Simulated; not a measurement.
Species: SnH2 (charge +2, singlet), an intact H2 molecule bound side-on to a Sn2+ ion. SMILES: [H][H].[Sn+2]
Coordinates optimised at B3LYP-D3(BJ)/def2-TZVP:
```
Sn
H 1 2.4750
H 2 0.7746 1 81.00
```
Charge +2, spin multiplicity 1.

Wanted: vertical triplet-singlet gap, E(triplet) - E(singlet), in eV. Conventions: spin-orbit terms left out; UHF or UKS for open shells; dispersion terms only where a functional's name holds one; 6-31G* and kin with 6d, 5d where marked; def2 sets with scalar-relativistic core potentials past Kr; LANL2DZ with its own core potentials from Na on; each state is the SCF solution reached for its charge and spin. First-principles rows: single points at B3LYP-D3(BJ) geometries. Levels can end on unlike triplets.

```
species            coefficient  E at B3LYP/6-31G* with LANL2DZ past Ar, Eh  E at wB97M-V/def2-TZVPD, Eh
-----------------  -----------  ---------------------------------------------------  ------------------------------------
charge 2, triplet           +1                                             -3.50989                            -214.38221
charge 2, singlet           -1                                             -3.70302                            -214.60171
```

 1 Eh = 27.2114 eV.

### Question
Work the quantity out at each level.

### Answer

- B3LYP/6-31G* with LANL2DZ past Ar: the sum of coefficient times E is 0.19313 Eh, or 5.255 eV. Result: 5.26 eV.
- wB97M-V/def2-TZVPD: the sum of coefficient times E is 0.21950 Eh, or 5.973 eV. Result: 5.97 eV.
